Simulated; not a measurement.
Xe8+, configuration [Ar] 3d10 4s1 4p6 4d10 5p1 (not the ground configuration).

All-electron calculation, Dirac Kohn-Sham, PBE, spin-unpolarised, spherical densities, point nucleus; open shells are shared between the two j in proportion to 2j + 1. Program: a radial shooting solver on a logarithmic mesh with Libxc functionals.

Energy parts (eV):
total: -202091.791
kinetic: 214706.894
electron-nucleus: -485672.455
Hartree: 73851.163
exchange-correlation: -4977.393

Orbitals (lengths in bohr, moments of r in powers of bohr; <r^-3> diverges for s and p1/2; r(max) is where P^2 peaks):
| orbital | occ. | eigenvalue (eV) | <1/r> | <r^-3> | r(max) | small-component weight |
|---|---|---|---|---|---|---|
| 1s1/2 | 2 | -34478.88 | 58.12 | - | 0.01715 | 3.96e-02 |
| 2s1/2 | 2 | -5472.005 | 13.59 | - | 0.09709 | 8.50e-03 |
| 2p1/2 | 2 | -5148.868 | 13.57 | - | 0.07437 | 8.53e-03 |
| 2p3/2 | 4 | -4824.100 | 12.47 | 5571 | 0.07926 | 8.09e-03 |
| 3s1/2 | 2 | -1219.752 | 4.863 | - | 0.2790 | 2.54e-03 |
| 3p1/2 | 2 | -1085.455 | 4.774 | - | 0.2655 | 2.48e-03 |
| 3p3/2 | 4 | -1023.677 | 4.503 | 1084 | 0.2763 | 2.36e-03 |
| 3d3/2 | 4 | -787.4677 | 4.359 | 174.4 | 0.2240 | 2.24e-03 |
| 3d5/2 | 6 | -774.4041 | 4.290 | 160.8 | 0.2271 | 2.20e-03 |
| 4s1/2 | 1 | -318.2379 | 1.992 | - | 0.6581 | 7.58e-04 |
| 4p1/2 | 2 | -270.1581 | 1.890 | - | 0.6725 | 6.99e-04 |
| 4p3/2 | 4 | -257.3780 | 1.805 | 225.2 | 0.6959 | 6.62e-04 |
| 4d3/2 | 4 | -178.7329 | 1.593 | 29.65 | 0.7307 | 5.36e-04 |
| 4d5/2 | 6 | -176.5512 | 1.572 | 27.17 | 0.7384 | 5.27e-04 |
| 5s1/2 | 0 | -117.7831 | 0.8747 | - | 1.456 | 2.18e-04 |
| 5p1/2 | 0.333333 | -102.5117 | 0.8093 | - | 1.558 | 1.93e-04 |
| 5p3/2 | 0.666667 | -99.7071 | 0.7836 | 49.92 | 1.605 | 1.86e-04 |
| 4f5/2 | 0 | -90.4576 | 1.142 | 3.189 | 0.8268 | 2.91e-04 |
| 4f7/2 | 0 | -90.2402 | 1.137 | 3.135 | 0.8305 | 2.89e-04 |
| 5d3/2 | 0 | -76.0705 | 0.6688 | 6.299 | 1.873 | 1.46e-04 |
| 5d5/2 | 0 | -75.6053 | 0.6639 | 5.822 | 1.887 | 1.44e-04 |
| 6p1/2 | 0 | -55.7622 | 0.4639 | - | 2.975 | 9.26e-05 |
| 6p3/2 | 0 | -54.6235 | 0.4537 | 20.42 | 3.038 | 9.04e-05 |

The highest occupied level is 5p3/2 at -99.707 eV. The configuration is held as typed, so some empty levels lie below it. Summed over all electrons, <r^2> = 17.50 bohr^2, which gives a Langevin (diamagnetic) susceptibility term of -13.9 x 10^-6 cm^3/mol.

The calculation behind this took 0.12 s on one thread (processor not recorded).
